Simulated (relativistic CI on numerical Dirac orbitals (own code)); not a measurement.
# Sensitivity of the levels of Rn⁶⁴⁺ to α and to the nuclear radius

These numbers are calculated, not measured: Dirac-Coulomb-Breit CI, separate exchange-only KLI orbitals for each configuration, derivatives by finite differences, unscaled Slater integrals, QED left out (own radial code, finite nucleus).

Configurations in the expansion (outside the closed core [Ne] 3s2): 3p6.3d4, 3p5.3d5, 3p4.3d6, 3p6.3d3.4p, 3p6.3d2.4s2, 3p6.3d2.4s.4p. Levels of other configurations are missing.

With x = (α/α₀)² − 1 an excitation energy changes as ω = ω₀ + qx; K = 2q/ω₀ is the relative enhancement. Terms are leading LS components, so labels can repeat. The field-shift factor is F = δν/δ⟨r²⟩ for the transition from the lowest level.

Lowest level 3p6.3d4 3P_0.

```tsv
Level	ω₀ (cm⁻¹)	q (cm⁻¹)	F (GHz/fm²)
3p6.3d4 5D_1	1105736	1.222e+06	57.8
3p6.3d4 3F_4	1218483	1.198e+06	58.7
3p6.3d4 5D_2	1264359	1.228e+06	59.8
3p6.3d4 3F_3	1295458	1.223e+06	60.1
3p6.3d4 5D_2	2292875	2.428e+06	116
3p6.3d4 5D_0	2298293	2.446e+06	117
3p6.3d4 3H_4	2321601	2.426e+06	117
3p6.3d4 5D_3	2346576	2.438e+06	117
3p6.3d4 3H_5	2372425	2.409e+06	117
3p6.3d4 1I_6	2396534	2.394e+06	117
3p6.3d4 3D_1	2440383	2.449e+06	118
3p6.3d4 3F_3	2458470	2.42e+06	118
3p6.3d4 3G_4	2465451	2.419e+06	118
```

At this charge energies of transitions that change n are usually good to better than 1 %, and those within a shell (Δn = 0) to a few per cent.

Question: Which transition from the lowest level has the largest |K|?

Answer: 3p6.3d4 5D_1 at 1105736 cm⁻¹, K = 2.21.
